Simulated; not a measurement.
The numbers below are computed, except where a source is named.
Question: Species: Np6+. Configuration: [Rn] 5f1. Level of theory: Dirac Kohn-Sham, PBE, spin-unpolarised, spherical densities, finite nucleus; open shells fill j = l - 1/2 first; Fermi nuclear charge, rms radius 5.7436 fm (a radial shooting solver on a logarithmic mesh with Libxc functionals). Some entries of the table are withheld. Estimate them.

| orbital | occ. | eigenvalue (eV) | r(max) (bohr) | <r^2> (bohr^2) |
|---|---|---|---|---|
| 1s1/2 | 2 | -118810.8 | 0.007972 | 0.0002542 |
| 2s1/2 | 2 | -22345.75 | 0.04778 | 0.003737 |
| 2p1/2 | 2 | -21581.47 | 0.03397 | 0.002566 |
| 2p3/2 | 4 | -17543.11 | 0.04303 | 0.003729 |
| 3s1/2 | 2 | -5720.146 | 0.1349 | 0.02417 |
| 3p1/2 | 2 | -5367.114 | 0.1247 | 0.02167 |
| 3p3/2 | 4 | -4434.037 | 0.1427 | 0.02778 |
| 3d3/2 | 4 | -3868.253 | 0.1097 | 0.02082 |
| 3d5/2 | 6 | -3680.025 | 0.1144 | 0.02244 |
| 4s1/2 | 2 | -1525.034 | 0.3000 | 0.1118 |
| 4p1/2 | 2 | -1364.392 | 0.2957 | 0.1113 |
| 4p3/2 | 4 | -1119.681 | 0.3305 | 0.1386 |
| 4d3/2 | 4 | -862.1550 | 0.3180 | 0.1376 |
| 4d5/2 | 6 | -817.2707 | 0.3280 | 0.1462 |
| 4f5/2 | 6 | -478.8213 | 0.2783 | (1) |
| 4f7/2 | 8 | -467.0042 | 0.2826 | (2) |
| 5s1/2 | 2 | -400.0839 | 0.6215 | 0.4755 |
| 5p1/2 | 2 | -336.8560 | 0.6383 | 0.5140 |
| 5p3/2 | 4 | -277.6214 | 0.7094 | 0.6369 |
| 5d3/2 | 4 | -183.9844 | 0.7626 | (3) |
| 5d5/2 | 6 | -174.9778 | 0.7853 | (4) |
| 6s1/2 | 2 | -117.2044 | 1.287 | 2.075 |
| 6p1/2 | 2 | -96.9065 | 1.382 | 2.446 |
| 6p3/2 | 4 | -84.5588 | 1.539 | 3.013 |
| 5f5/2 | 1 | -74.4048 | 0.9630 | 1.574 |
| 5f7/2 | 0 | -73.1001 | 0.9782 | 1.624 |

Answer: 
(1) 4f5/2 <r^2> (bohr^2): 0.1389
(2) 4f7/2 <r^2> (bohr^2): 0.1431
(3) 5d3/2 <r^2> (bohr^2): 0.7903
(4) 5d5/2 <r^2> (bohr^2): 0.8399

Time and hardware: the calculation behind this took 0.17 s of wall time on one thread (processor not recorded).
